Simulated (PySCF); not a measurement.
From one molecule to another.

First species: C₃H₃N₃.
Numbering: `[cH:1]1[cH:2][n:3][n:4][cH:5][n:6]1` (hydrogens: H7 on C1; H8 on C2; H9 on C5)

Second species: C4H7FO2S.
Numbering: `[CH3:1][O:2][C:3](=[S:4])[C@H:5]([F:6])[O:7][CH3:8]` (hydrogens: H9, H10, H11 on C1; H12 on C5; H13, H14, H15 on C8)

Cartesian coordinates in Å at the GFN2-xTB level; atoms count from 1:
```
atom  x, y, z in Å
C1    -2.8763    0.1504   -0.0290
O2    -1.5324   -0.0548    0.3644
C3    -0.6742   -0.4191   -0.5575
S4    -1.0067   -0.6595   -2.1289
C5     0.7427   -0.5756   -0.0319
F6     0.7208   -1.2945    1.1532
O7     1.2653    0.6694    0.1762
C8     2.6527    0.6779    0.4769
H9    -3.4168    0.4330    0.8709
H10   -3.2904   -0.7664   -0.4569
H11   -2.9339    0.9423   -0.7800
H12    1.3413   -1.1843   -0.7333
H13    2.9294    1.7249    0.5676
H14    3.2238    0.2078   -0.3301
H15    2.8502    0.1565    1.4167
```

Levels: B3LYP/def2-SVPD for dipole moment, HOMO energy, LUMO energy, HOMO–LUMO gap, static isotropic polarisability and electronic spatial extent ⟨r²⟩ about the centre of nuclear charge; TDDFT B3LYP/def2-SVPD for lowest singlet excitation; TDA B3LYP/def2-SVPD for lowest triplet excitation (Tamm–Dancoff); GFN2-xTB for rotational constant A and rotational constant C. Geometries: GFN2-xTB. Each structure is a single optimised conformer of the isolated species, non-relativistic unless stated; the electronic structure was computed with PySCF and density fitting.

Dipoles, sizes and rotational constants follow the conformer. The torsions of the flexible species, by atom-mapped SMILES:
- `[CH3:1][O:2][C:3](=[S:4])[C@H:5]([F:6])[O:7][CH3:8]`: C1–O2–C3–S4 0°, O2–C3–C5–F6 46°, C3–C5–O7–C8 -171°

| property | column X | column Y |
| --- | --- | --- |
| dipole moment | 2.62 D | 1.05 D |
| HOMO energy | -6.74 eV | -6.69 eV |
| LUMO energy | -2.42 eV | -2.00 eV |
| HOMO–LUMO gap | 4.32 eV | 4.69 eV |
| lowest singlet excitation | 2.93 eV | 3.28 eV |
| lowest triplet excitation (Tamm–Dancoff) | 2.24 eV | 2.89 eV |
| static isotropic polarisability | 51.3 au | 81.8 au |
| electronic spatial extent ⟨r²⟩ about the centre of nuclear charge | 386 bohr² | 1297 bohr² |
| rotational constant A | 6.671 GHz | 2.669 GHz |
| rotational constant C | 3.244 GHz | 0.946 GHz |

Question: Which column belongs to which species?

Answer: Column X is the first species and column Y the second. The first has 9 atoms and 42 electrons, the second 15 and 72.

Question: How does each property change from the first species to the second?

Answer: dipole moment -1.57 D; HOMO energy +0.05 eV; LUMO energy +0.42 eV; HOMO–LUMO gap +0.37 eV; lowest singlet excitation +0.35 eV; lowest triplet excitation (Tamm–Dancoff) +0.65 eV; static isotropic polarisability +30.5 au; electronic spatial extent ⟨r²⟩ about the centre of nuclear charge +911 bohr²; rotational constant A -4.002 GHz; rotational constant C -2.298 GHz.

On the first: The polarisability is 7.60 Å³ as a volume (1 au = 0.148185 Å³), or 1.22 au for each of the 42 electrons. 1 of the 8 computed singlets lies in the visible range (750 to 380 nm, 1.65 to 3.26 eV), with an oscillator strength of 0.004.

On the second: The 8 singlets span 3.28 to 6.89 eV, and their oscillator strengths add up to 0.28. The principal polarisabilities are 64.8, 87.1 and 93.4 au; their mean is the isotropic value.

Of two timed runs behind this (TDDFT B3LYP/def2-SVPD; inputs of 9 to 15 atoms), the shorter took 10 s of wall time and the longer 89 s, on one thread of Intel Xeon at 2.7 GHz (where recorded). Some hosts were shared with other jobs.
